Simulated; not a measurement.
Basis-set series for `[CH3][Zr]([CH3])([CH3])[CH3]`. Total charge 0; spin multiplicity 1. Zr takes the def2 core potential. Geometry: relaxed with PBE0-D4/def2-TZVP.

```csv
functional,basis,functions,energy (Eh),HOMO (eV),LUMO (eV)
PBE0-D4,def2-TZVPP,348,-206.54370,-7.38,-0.69
PBE0-D4,def2-QZVPP,669,-206.55663,-7.40,-0.70
ωB97M-V,def2-TZVPP,348,-206.55082,-9.71,0.93
ωB97M-V,def2-QZVPP,669,-206.56351,-9.72,0.64
```

(1) Give the rows for def2-SVP. (Estimate.)

Answers

(1) The calculation gave: 
```tsv
functional	basis	functions	energy (Eh)	HOMO (eV)	LUMO (eV)
PBE0-D4	def2-SVP	147	-206.35081	-7.33	-0.60
ωB97M-V	def2-SVP	147	-206.34299	-9.65	1.14
```

Positive LUMOs are unbound and depend on the basis.

Results of the Gaussian-basis code of the program.

Wall time of a run on this molecule: PBE0-D4/def2-TZVP relaxation, 53 s. It ran on one NVIDIA H100 GPU, with 2 threads of AMD EPYC 7R13. Shared host and GPU; development build.
